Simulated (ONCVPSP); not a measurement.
# Plane-wave convergence, ONCV potential for Sb (Z = 51)

ONCVPSP 4.0.1 input, shortened (lines: element, Z, core and valence counts, functional; n l f; lmax; l rc ep ncon nbas qcut; lloc lpopt rc5 dvloc0; l nproj debl; icmod fcfact rcfact), PBE, scalar-relativistic:

```
  Sb 51.00    9    2        4      upf
    1    0    2.00
    2    0    2.00
    2    1    6.00
    3    0    2.00
    3    1    6.00
    3    2   10.00
    4    0    2.00
    4    1    6.00
    4    2   10.00
    5    0    1.00
    5    1    4.00
    2
    0    2.00    0.00    5    8    3.40
    1    2.20    0.00    3    7    4.00
    2    2.45    0.46    3    7    4.50
    4    5    1.65    3.00
    0    2    1.80
    1    3    2.20
    2    3    1.50
    0    0.00    0.00
```

Task: For each optimised wave give the share of its norm inside rc, the residual kinetic energy above qcut (Ha) and the cutoffs (Ha) for errors of 10, 1, 0.1 and 0.01 mHa per electron.

Result:

```tsv
wave	norm inside rc	residual KE	10 mHa	1 mHa	0.1 mHa	0.01 mHa
5s	0.439	3.8e-03	4.9	10.7	26.4	33.1
s projector 2	0.100	8.3e-03	5.7	26.4	51.9	59.3
5p	0.302	1.0e-04	1.8	5.9	8.0	30.3
p projector 2	0.129	1.2e-03	6.3	8.3	17.4	36.6
p projector 3	0.119	4.1e-02	9.4	20.3	57.1	93.0
d projector 1	0.126	1.2e-05	1.7	2.6	6.1	12.1
d projector 2	0.171	3.0e-03	4.3	26.7	53.2	104.3
d projector 3	0.126	3.6e-02	16.5	53.6	90.8	not reached
```

The occupied waves need 11 Ha and 26 Ha for 1 and 0.1 mHa. The cutoffs count occupied waves only; projector 3 of the d channel, the hardest unoccupied one, needs 54 Ha at the loose tolerance. Note: no bound ghost flagged; GHOST(+) flagged for d at 10.9 eV, s at 76.1 eV, p at 210.6 eV.

Cost: the ONCVPSP run behind this took 5.4 s on one thread (processor not recorded).
